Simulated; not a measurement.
Reactions of `F[C]1([InH2])C=N1`.

Gas-phase electronic energies from the program, PBE0-D4/def2-TZVP geometries. CCSD(T)/CBS adds triple-zeta CCSD(T) − MP2 to the extrapolated MP2 energy (def2 sets, frozen cores). This one scheme is used for every species, atoms too. For atomizations the MP2-based limit and the directly extrapolated one differ by several kJ/mol either way, and by 10 to 25 for some Ge, Se and Sn compounds, so smaller differences from it don't rank the levels. Functionals use def2-TZVPP. B3LYP here is the variant with VWN-RPA as its local correlation; programs differ in this. Open shells (•) are unrestricted, without spin–orbit coupling. Spin–orbit coupling would lower the free atoms: a little for C, F; strongly for In. Elements past krypton have def2 core potentials. For Ge, In, Se outer-core shells are correlated without core-valence functions, so the limit isn't a true one: a few kJ/mol of doubt a bond, and 10 to 20 or more in all where bonds break to atoms. Scalar relativity is left out up to krypton. Each species was taken in one conformer, which may not be the lowest. Close contacts that the SMILES don't draw, and that count in the energies: In···O 2.42 Å in `O[Si](O)(O)[O][InH2]`; In···O 2.43 Å in `OB(O)[O][InH2]`.

```csv
reaction,CCSD(T)/CBS(def2) (kcal/mol)
`F[C]1([InH2])C=N1` + H₂O → `[OH][InH2]` + `FC1C=N1`,-15.0
`F[C]1([InH2])C=N1` + `C[SeH]` → `C[Se][InH2]` + `FC1C=N1`,?
`F[C]1([InH2])C=N1` + H₂S → `FC1(S)C=N1` + `[InH3]`,8.1
`F[C]1([InH2])C=N1` → 2 C• + F• + 3 H• + In• + N•,?
`F[C]1([InH2])C=N1` + `C[NH][GeH3]` → `C[N]([GeH3])[InH2]` + `FC1C=N1`,-14.8
`F[C]1([InH2])C=N1` + orthosilicic acid → `O[Si](O)(O)[O][InH2]` + `FC1C=N1`,?
`F[C]1([InH2])C=N1` + `OB(O)O` → `OB(O)[O][InH2]` + `FC1C=N1`,-22.9
`F[C]1([InH2])C=N1` + H₂ → `FC1C=N1` + `[InH3]`,-8.5
`F[C]1([InH2])C=N1` → `[CH3][In]([F])[C]#N`,-95.0
`F[C]1([InH2])C=N1` + silanol → `[SiH3][O][InH2]` + `FC1C=N1`,-21.1
```

Fill in the missing values. (Estimate.)

Computed: `F[C]1([InH2])C=N1` + `C[SeH]` → `C[Se][InH2]` + `FC1C=N1`: -33.8 kcal/mol; `F[C]1([InH2])C=N1` → 2 C• + F• + 3 H• + In• + N•: +637.0 kcal/mol; `F[C]1([InH2])C=N1` + orthosilicic acid → `O[Si](O)(O)[O][InH2]` + `FC1C=N1`: -26.6 kcal/mol.

Largest T1 diagnostic: 0.017, for `[OH][InH2]`.

Wall-clock times of runs on species here (2 to 12 atoms): PBE0-D4/def2-TZVPP single point (19 runs), 0.05 to 14 s each on 2 to 4 threads, plus one NVIDIA H100 GPU for one of the runs; CCSD(T)/def2-TZVPP single point (19 runs), 0.1 s to 9.3 min each on 2 to 4 threads, plus one NVIDIA H100 GPU for 4 of the runs; PBE0-D4/def2-TZVP relaxation (19 runs), 0.15 s to 6.5 min each on 2 to 4 threads, plus one NVIDIA H100 GPU for one of the runs; PBE0-D4/def2-TZVP vibrational analysis (18 runs), 0.15 s to 7.5 min each on 2 to 4 threads, plus one NVIDIA H100 GPU for one of the runs. They ran on various AMD EPYC and Arm Neoverse processors (where recorded). Some hosts and some GPUs were shared with other jobs. The program was a development build.
